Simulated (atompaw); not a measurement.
# Pseudopotential generation for arsenic: PAW (atompaw), PBE, scalar-relativistic.

atompaw 4.2.0.5 input, output lines left out:

```
As 33
GGA-PBE scalarrelativistic loggrid 1500 logderivrange -13 5 451
4 4 3 0 0 0
4 1 2
0 0 0
c
c
c
v
c
v
v
v
2
1.75 1.35 1.30 1.05
y
-1.4
n
n
y
-3.3
n
custom rrkj gramschmidtortho besselshape
3 0 vpsmatchnc
1.75
1.75
0.80
1.75
0.70
0.70
```

All-electron outer shells of the reference configuration (PBE, scalar-relativistic, ld1.x):

| shell | level (eV) | outermost node (bohr) | outermost maximum (bohr) |
| --- | --- | --- | --- |
| 3s | -200.08 | 0.25 | 0.52 |
| 3p | -143.45 | 0.22 | 0.52 |
| 3d | -50.40 | – | 0.47 |
| 4s | -23.36 | 0.73 | 1.59 |
| 4p | -13.34 | 0.78 | 1.90 |

(1) Estimate the cutoffs (Ry, on a coarse ladder) from which the occupation-weighted sum of valence levels, in a spherical-Bessel basis at the reference potential, stays within 10 and 1 mRy of its value at 400 Ry.

(2) What does a ghost test show?

(3) Is the overlap operator S = 1 + Σ q|β⟩⟨β| positive definite (Bessel basis up to 400 Ry)?

(4) Which valence shell sets the plane-wave cutoff?

Answers

(1) over 300 Ry and over 300 Ry.

(2) Ghost state, extra bound levels that the all-electron valence spectrum of the same l lacks: s at -531.4 eV. A true bound ghost makes a file unfit for plane-wave use.

(3) Yes: its lowest eigenvalue is 0.14 (s channel).

(4) 3d: its level needs over 300 Ry to come within 1 mRy, against 200 Ry for 3p.

Cost: the atompaw run behind this took 3.6 s of wall time on one thread (processor not recorded).
